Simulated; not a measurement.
Rf2+, configuration [Rn] 5f14 7s2 (the NIST ground configuration). All-electron calculation, scalar-relativistic Kohn-Sham, PBEsol, spin-polarised, spherical densities, finite nucleus; Fermi nuclear charge, rms radius 5.95 fm (estimated from 0.836 A^(1/3) + 0.57 fm); hard spherical wall at 4 bohr. Program: a radial shooting solver on a logarithmic mesh with Libxc functionals.

Normalised radial functions P(r) = r R(r), r in bohr:

r               6s       6p       5f
0.0009901   0.1052   0.0037   0.0000
0.001134    0.1127   0.0046   0.0000
0.00131     0.1208   0.0058   0.0000
0.001513    0.1288   0.0072   0.0000
0.001747    0.1367   0.0090   0.0000
0.002018    0.1441   0.0112   0.0000
0.00233     0.1508   0.0139   0.0000
0.002691    0.1563   0.0172   0.0000
0.003108    0.1603   0.0213   0.0000
0.00359     0.1622   0.0264   0.0000
0.004146    0.1613   0.0325   0.0000
0.00475     0.1573   0.0395   0.0000
0.005485    0.1490   0.0482   0.0000
0.006335    0.1357   0.0586   0.0001
0.007316    0.1167   0.0708   0.0001
0.008449    0.0913   0.0847   0.0002
0.009758    0.0593   0.1005   0.0003
0.01127     0.0207   0.1177   0.0005
0.01301    -0.0237   0.1358   0.0008
0.01503    -0.0722   0.1539   0.0013
0.01736    -0.1220   0.1706   0.0022
0.02005    -0.1688   0.1837   0.0036
0.02297    -0.2055   0.1905   0.0057
0.02652    -0.2300   0.1889   0.0092
0.03063    -0.2331   0.1748   0.0146
0.03538    -0.2083   0.1452   0.0228
0.04086    -0.1519   0.0981   0.0352
0.04718    -0.0646   0.0339   0.0534
0.05449     0.0459  -0.0438   0.0794
0.06293     0.1639  -0.1264   0.1155
0.07268     0.2656  -0.2008   0.1637
0.08394     0.3231  -0.2498   0.2254
0.09616     0.3133  -0.2569   0.2958
0.1111      0.2214  -0.2104   0.3801
0.1283      0.0532  -0.1061   0.4675
0.1481     -0.1561   0.0416   0.5461
0.1711     -0.3461   0.1995   0.5995
0.1976     -0.4460   0.3207   0.6088
0.2282     -0.4009   0.3577   0.5554
0.2635     -0.1996   0.2809   0.4270
0.3043      0.1087   0.0952   0.2223
0.3514      0.4218  -0.1526  -0.0455
0.4059      0.6174  -0.3836  -0.3476
0.465       0.6092  -0.5090  -0.6287
0.537       0.3732  -0.4855  -0.8810
0.6202     -0.0373  -0.2910  -1.0522
0.7163     -0.5011   0.0292  -1.1249
0.8272     -0.8870   0.3920  -1.1029
0.9553     -1.1049   0.7096  -1.0060
1.103      -1.1301   0.9173  -0.8616
1.274      -0.9972   0.9886  -0.6970
1.472      -0.7744   0.9339  -0.5341
1.699      -0.5329   0.7899  -0.3880
1.947      -0.3352   0.6140  -0.2729
2.249      -0.1816   0.4262  -0.1776
2.597      -0.0858   0.2650  -0.1076
2.999      -0.0345   0.1431  -0.0586
3.464      -0.0109   0.0597  -0.0252
4          0.0000   0.0000  0.0000

6s: eigenvalue -93.178 eV, 5 radial nodes at r = 0.0121, 0.0515, 0.133, 0.290, 0.613 bohr, <r> = 1.14 bohr, 90 % of the charge inside 1.62 bohr. 6p: eigenvalue -49.250 eV, 4 radial nodes at r = 0.0504, 0.143, 0.322, 0.708 bohr, <r> = 1.44 bohr, 90 % of the charge inside 2.08 bohr. 5f: eigenvalue -33.338 eV, 1 radial node at r = 0.344 bohr, <r> = 0.938 bohr, 90 % of the charge inside 1.47 bohr.

Cost: the calculation behind this needed 0.27 s of wall time on one thread (processor not recorded).
